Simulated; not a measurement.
Reaction (substitution at a C–C bond): `C=CCSC=C` + `BNC` → `BN(C)C=C` + `C=CSC`

Gas-phase electronic energies from the program, PBE0-D4/def2-TZVP geometries. CBS: MP2 limit from def2 TZ/QZ plus the TZ coupled-cluster correction, frozen cores. DFT in def2-TZVPP. B3LYP here is the variant with VWN-RPA as its local correlation; programs differ in this. One conformer a species, not always the lowest.

| level | ΔE (kcal/mol) |
| --- | --- |
| B3LYP-D4 | 0.4 |
| HF/def2-TZVPP | 0.9 |

(1) What does CCSD(T)/CBS give? (Best estimate.)

Largest T1 diagnostic among the species: 0.013.

Results:

(1) Computed: +1.1 kcal/mol. The listed levels differ from it by -0.7, -0.2 kcal/mol.

CCSD(T)/CBS has its own doubt, a few kJ/mol and more with outer-core shells, so smaller differences from it don't rank the levels.

Wall times of runs on species here: PBE0-D4/def2-TZVP vibrational analysis (3 runs), 28 s to 3 min each. They ran on 2 to 4 threads of Arm Neoverse V2 or Intel Xeon Platinum 8488C (where recorded). Some shared hosts; development build.
